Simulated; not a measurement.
All-electron atom: the uranium ion U2+ in [Rn] 5f4. Method: Dirac Kohn-Sham, PBE, spin-unpolarised, spherical densities, finite nucleus; open shells fill j = l - 1/2 first; Fermi nuclear charge, rms radius 5.8571 fm; computed with a radial shooting solver on a logarithmic mesh with Libxc functionals.

Normalised radial functions P(r) = r R(r) (large component), r in bohr:

```
   r/bohr * 7s1/2, o 6d3/2 (the largest magnitude, 0.662, reaches the edge; | marks zero, & curves that meet)
0.0008781                             o*
  0.00103                             o*
 0.001209                             o*
 0.001408                             o*
 0.001652                             o*
 0.001939                             o *
 0.002257                             o *
 0.002648                             o *
 0.003108                             o *
 0.003647                             o *
 0.004246                             o *
 0.004983                             o *
 0.005847                             o *
 0.006807                             o *
 0.007988                             o *
 0.009374                             o *
    0.011                             o*
  0.01281                             o*
  0.01503                             &
  0.01764                            *|o
  0.02053                            *|o
  0.02409                           * |o
  0.02827                          *  |o
  0.03318                          *  | o
  0.03863                          *  |  o
  0.04533                          *  |  o
   0.0532                           * |   o
  0.06193                             *    o
  0.07267                             |*   o
  0.08528                             |  * o
   0.1001                             |   *o
   0.1165                             |   &
   0.1367                             | o*
   0.1604                            o*
   0.1868                         o*  |
   0.2192                       o*    |
   0.2572                     o *     |
   0.3019                      o  *   |
   0.3514                         o   *
   0.4124                             o   *
   0.4839                             |     o *
   0.5634                             |       * o
   0.6611                             |    *      o
   0.7759                            *|          o
   0.9105                     *       |      o
     1.06                 *           o
    1.244                *    o       |
     1.46             o      *        |
    1.699       o                   * |
    1.994   o                         |      *
     2.34  o                          |               *
    2.746   o                         |                      *
    3.197       o                     |                         *
    3.752           o                 |                       *
    4.403                o            |                   *
    5.125                     o       |             *
    6.015                        o    |        *
    7.058                           o |   *
    8.283                            o| *
    9.643                             o*
    11.32                             &
```

7s1/2 (empty): eigenvalue -14.087 eV, 6 radial nodes at r = 0.0154, 0.0634, 0.163, 0.357, 0.761, 1.76 bohr, <r> = 3.62 bohr, 90 % of the charge inside 5.14 bohr. 6d3/2 (empty): eigenvalue -13.295 eV, 3 radial nodes at r = 0.152, 0.408, 1.06 bohr, <r> = 2.82 bohr, 90 % of the charge inside 4.23 bohr.

The run behind this needed 0.23 s on one thread (processor not recorded).
